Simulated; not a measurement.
Species: Ne IV. Configuration: [He] 2s1.75 2p3 3d0.25 (fractional occupations, a model configuration).

Calculated with a radial shooting solver on a logarithmic mesh with Libxc functionals: Dirac Kohn-Sham, RPBE, spin-unpolarised, spherical densities, finite nucleus; open shells fill j = l - 1/2 first; Fermi nuclear charge, rms radius 3.0055 fm.

Energy parts (Ry):
total: -246.85114
kinetic: 247.07674
electron-nucleus: -557.84983
Hartree: 84.44536
exchange-correlation: -20.52341

Orbitals (lengths in bohr, moments of r in powers of bohr; <r^-3> diverges for s and p1/2):
| orbital | occ. | eigenvalue (Ry) | <r^4> | <r^-3> |
|---|---|---|---|---|
| 1s1/2 | 2 | -67.66647 | 0.002917 | - |
| 2s1/2 | 1.75 | -7.86881 | 0.9764 | - |
| 2p1/2 | 2 | -6.19858 | 1.003 | - |
| 2p3/2 | 1 | -6.18696 | 1.009 | 16.75 |
| 3s1/2 | 0 | -2.21223 | 57.44 | - |
| 3p1/2 | 0 | -1.83649 | 80.39 | - |
| 3p3/2 | 0 | -1.83482 | 80.67 | 2.393 |
| 3d3/2 | 0.25 | -1.38647 | 111.4 | 0.1945 |
| 3d5/2 | 0 | -1.38633 | 111.4 | 0.1943 |
| 4f5/2 | 0 | -0.67739 | 1160 | 0.01753 |
| 4f7/2 | 0 | -0.67738 | 1160 | 0.01752 |

The highest occupied level is 3d3/2 at -18.864 eV. The configuration is held as typed, so some empty levels lie below it. The electron density at the nucleus is 653.8 e/bohr^3. Summed over all electrons, <r^2> = 5.453 bohr^2, which gives a Langevin (diamagnetic) susceptibility term of -4.32 x 10^-6 cm^3/mol. The density falls to 0.001 e/bohr^3 at r = 2.73 bohr.

Cost: the calculation behind this needed 0.08 s of wall time on one thread (processor not recorded).
